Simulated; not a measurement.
`C[CH](C)[GaH2]` + HBr → `[GaH2][Br]` + propane at 700 K and 1 bar (ligand exchange at a Ga–C bond).

Computed with an electronic-structure code on PBE0-D4/def2-TZVP structures; ΔE is electronic, products minus reactants. CCSD(T)/CBS adds triple-zeta CCSD(T) − MP2 to the extrapolated MP2 energy (def2 sets, frozen cores). For Br, Ga outer-core shells are correlated without core-valence functions, which leaves a few kJ/mol of doubt a bond. Scalar relativity is left out up to krypton.

```
         species  CCSD(T)/CBS energy (Eh)  H − E (kJ/mol)  S (J/(mol·K))
`C[CH](C)[GaH2]`              -2043.49535           360.0          474.7
             HBr              -2573.91920            36.5          223.7
    `[GaH2][Br]`              -4498.49736            73.9          327.8
           `CCC`               -118.98051           329.4          356.3
```

H − E and S are ideal-gas, rigid-rotor, harmonic terms from PBE0-D4/def2-TZVP. 1 Eh = 2625.50 kJ/mol, R = 8.31446 J/(mol·K).

Q: By hand: ΔE, ΔH, ΔS and ΔG.

A: ΔE = (-4498.49736) + (-118.98051) − (-2043.49535) − (-2573.91920) = -0.06332 Eh = -166.2 kJ/mol. Δ(H − E) = 73.9 + 329.4 − 360.0 − 36.5 = 6.8, so ΔH = -159.4 kJ/mol. ΔS = 327.8 + 356.3 − 474.7 − 223.7 = -14.3 J/(mol·K). ΔG = -159.4 − 700 × (-14.3)/1000 = -149.4 kJ/mol.

Q: By hand: the equilibrium constant, and the temperature at which ΔG would vanish if ΔH and ΔS stayed fixed.

A: log₁₀ K = −ΔG/(RT ln 10) = 11.1. ΔG = 0 at ΔH/ΔS = 11147 K, far beyond where these terms or the molecules hold.

The number of gas molecules stays the same, so ΔS is small and ΔH decides. A doubt of 5 kJ/mol in ΔE shifts log₁₀ K by 0.4 here. Modes under 60 cm⁻¹, often nearly free rotors, make the harmonic entropy too high. These are equilibria of isolated gas molecules and say nothing of rates. Largest T1 diagnostic: 0.011 (customary marks: 0.02 for closed shells, 0.045 for open ones).

Wall-clock times of runs on species here (2 to 13 atoms): PBE0-D4/def2-TZVP relaxation (4 runs), 2.5 s to 1.8 min each; PBE0-D4/def2-TZVP vibrational analysis (4 runs), 3.5 s to 2.5 min each. They ran on 2 to 4 threads of AMD EPYC 7R13 or Arm Neoverse V2 (where recorded). Some hosts were shared with other jobs. The program was a development build.
